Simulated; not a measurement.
One start relaxed at several levels (unnamed code in def2-SVP; PBE unrestricted, r2SCAN unrestricted, PBE0 unrestricted): bis(trichlorosilyl)methane, multiplicity 1.

```xyz
11

Cl     3.1859    -0.1372    -1.0670
Si     1.5387     0.5736    -0.1068
Cl     1.9394     0.9175     1.8262
Cl     0.9713     2.3021    -1.0172
C      0.1636    -0.7260    -0.2363
Si    -1.6081    -0.1763     0.2457
Cl    -2.3624     1.0345    -1.1429
Cl    -1.5979     0.6992     2.0639
Cl    -2.7764    -1.8633     0.3494
H      0.4525    -1.5411     0.3522
H      0.0933    -1.0830    -1.2673
```
Charge 0, spin multiplicity 1.

Bonds are judged by distance (1.2 times the sum of covalent radii, 1.32 for bridging hydrogen, 1.5 where pieces are held stiffly; atoms across a flat four-ring of two O, N, S or halogen bridges, and doubly bridged s-block atoms, are not joined).

| level | first stationary point | lowering from it (kcal/mol) | final structure | point group | Cl–Si bonds (Å) | C–Si bonds (Å) | C–H bonds (Å) | lowest mode (cm⁻¹) | rough cost (core-s, shared machine) |
|---|---|---|---|---|---|---|---|---|---|
| PBE | very flat minimum (lowest mode 18 cm⁻¹; its symmetry is not resolved) | 0.0 | same bonds | C2 | 2.063 to 2.069 | 1.875 to 1.876 | 1.112 | 18 | 800 |
| r2SCAN | minimum | 0.0 | same bonds | C2 | 2.051 to 2.056 | 1.861 | 1.105 | 23 | 2000 |
| PBE0 | very flat minimum (lowest mode 19 cm⁻¹; its symmetry is not resolved) | 0.0 | same bonds | C2 | 2.046 to 2.052 | 1.861 | 1.104 | 19 | 2000 |

No other multiplicity that converged ends lower. At the end point <S²> = 0.00.
